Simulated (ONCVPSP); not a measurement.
**indium (In): ONCV pseudisation with PBE, scalar-relativistic reference atom.**

In (Z = 49), optimised norm-conserving Vanderbilt (ONCV), made with ONCVPSP 4.0.1 (PBE, scalar-relativistic). Core [Kr] 4d10, reference 5s2 5p1. Waves: 5s: rc 1.85 bohr, ncon 4, nbas 7, qcut 4.2 1/bohr, 2 projectors, debl 1.5 Ha; 5p: rc 2.80 bohr, ncon 4, nbas 7, qcut 2.6 1/bohr, 2 projectors, debl 1.2 Ha; d scattering state at 0.17 Ha: rc 2.30 bohr, ncon 5, nbas 8, qcut 4.4 1/bohr, 2 projectors, debl 2.4 Ha. Local part: polynomial inside 1.60 bohr (lpopt 5, dvloc0 4 Ha). Core correction: Teter function, fcfact 3.25, rcfact 1.3.

All-electron outer shells of the reference configuration (PBE, scalar-relativistic, ld1.x):

```tsv
shell	level (eV)	outermost node (bohr)	outermost maximum (bohr)
4p	-78.13	0.42	0.82
4d	-18.62	0.40	0.94
5s	-8.21	1.02	2.16
5p	-2.52	1.14	2.85
```

Question: Does the generator finish with these settings?

Answer: No. ONCVPSP 4.0.1 stopped with "ERROR pspot: first pseudo wave function has node, program will stop": the optimised pseudo-wave of the first projector has a node, so the radial equation cannot be inverted for a potential. It happened in the d channel.

Run time: the ONCVPSP run behind this lasted 1.2 s of wall time on one thread (processor not recorded).
